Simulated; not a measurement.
Program: an electronic-structure code. Geometries: PBE0-D4/def2-TZVP. ΔE: electronic, gas phase. CBS: MP2 limit from def2 TZ/QZ plus the TZ coupled-cluster correction, frozen cores. This one scheme is used for every species. DFT in def2-TZVPP. B3LYP here is the variant with VWN-RPA as its local correlation; programs differ in this. Each species was taken in one conformer, which may not be the lowest.

Consider the cleavage of the B–Si bond: `BB[SiH2]C` + NH₃ → `BBN` + `C[SiH3]`.

| level | ΔE (kcal/mol) |
| --- | --- |
| revPBE-D4 | -28.0 |
| BHLYP-D4 | -33.0 |
| revPBE | -28.5 |
| r2SCAN | -29.8 |
| PBE0 | -30.3 |
| B3LYP | -32.7 |
| HF/def2-QZVPP | -35.4 |
| SCS-MP2/def2-QZVPP | -33.4 |

Task: What does CCSD(T)/CBS give? (Estimate.)

Result: Computed: -31.1 kcal/mol. The listed levels differ from it by 3.1, -1.9, 2.6, 1.3, 0.8, -1.6, -4.3, -2.3 kcal/mol.

Largest T1 diagnostic among the species: 0.013.

From BLYP to BHLYP (50 % exact exchange), in def2-TZVPP and without D4, ΔE moves by −2.4 kcal/mol. Leaving LDA and LC-ωPBE aside and taking each functional with its dispersion term where it has one, the values, not all of them listed here, spread over 5.5 kcal/mol, from CAM-B3LYP-D4 to revPBE-D4. LDA lies −1.6 kcal/mol from PBE without D4.

CCSD(T)/CBS has its own doubt, a few kJ/mol and more with outer-core shells, so smaller differences from it don't rank the levels.

Wall times of runs on species here (4 to 12 atoms): revPBE-D4/def2-TZVPP single point (4 runs), 0.56 to 3.2 s each; PBE0-D4/def2-TZVP vibrational analysis (4 runs), 7.5 s to 3.5 min each. They ran on 2 to 4 threads of various AMD EPYC and Arm Neoverse processors. The hosts were shared, so the times are rough. The program was a development build.
